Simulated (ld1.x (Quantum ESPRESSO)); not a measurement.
**Building the TM potential for radium (Ra) (LDA (PZ), scalar-relativistic).**

radium (Ra), norm-conserving Troullier–Martins (Kleinman–Bylander form), made with ld1.x (Quantum ESPRESSO) 7.5 (LDA (PZ), scalar-relativistic). Core [Rn], reference 6d0 7s1.5 7p0.5. Waves: 7s (bound): rc 4.05 bohr; 6d (bound, empty): rc 3.15 bohr; 7p (bound): rc 3.95 bohr. Local part: the p channel. Core correction: a·sin(br)/r model core inside 2.00 bohr.

All-electron outer shells of the reference configuration (LDA (PZ), scalar-relativistic, ld1.x):

| shell | level (eV) | outermost node (bohr) | outermost maximum (bohr) |
| --- | --- | --- | --- |
| 6s | -35.90 | 0.86 | 1.51 |
| 6p | -17.39 | 0.98 | 1.84 |
| 7s | -3.83 | 1.99 | 4.00 |
| 6d | -1.92 | 1.22 | 2.96 |
| 7p | -1.39 | 2.55 | 5.67 |

What the tests gave:

* Cutoffs needed: 6 Ry and 8 Ry (the cutoffs (Ry, on a coarse ladder) from which the occupation-weighted sum of valence levels, in a spherical-Bessel basis at the reference potential, stays within 10 and 1 mRy of its value at 400 Ry)
* Ghost test: ghost state, extra bound levels that the all-electron valence spectrum of the same l lacks: s at -27.9 eV; a true bound ghost makes a file unfit for plane-wave use (spherical-Bessel basis up to 400 Ry, 20 bohr box)
* Largest excitation error: -26 meV (all-electron minus pseudo) for 6d1 7s1 7p0, out of 7 test configurations

Generation and tests took about 1.8 s on one core of a shared server CPU.
